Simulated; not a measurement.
The same substitution along the group Cl, Br, I.

Calculated with an electronic-structure code (gas phase, PBE0-D4/def2-TZVP geometries, no zero-point term in ΔE). CCSD(T)/CBS adds triple-zeta CCSD(T) − MP2 to the extrapolated MP2 energy (def2 sets, frozen cores). This one scheme is used for every species. DFT in def2-TZVPP. def2 core potentials past Kr. For Br, I outer-core shells are correlated without core-valence functions, which leaves a few kJ/mol of doubt a bond. Scalar relativity is left out up to krypton. Each species was taken in one conformer, which may not be the lowest.

| reaction | ωB97M-V (kcal/mol) | CCSD/CBS(def2) (kcal/mol) |
| --- | --- | --- |
| `BCCCl` + NH₃ → `BCCN` + HCl | 4.7 | 4.8 |
| `BCCBr` + NH₃ → `BCCN` + HBr | 6.4 | 7.2 |
| `BCCI` + NH₃ → `BCCN` + HI | 7.7 | 9.5 |

Q: Give the CCSD(T)/CBS values in the same order. (An estimate is asked.)

A: the program gave: 5.1, 7.6, 10.3 kcal/mol.

Largest T1 diagnostic: 0.009, for `BCCN`.

Wall-clock times of runs on species here: CCSD(T)/def2-TZVPP single point (8 runs), 0.25 s to 7.2 min each. They ran on 2 to 4 threads of various AMD EPYC and Arm Neoverse processors (where recorded). Some shared hosts; development build.
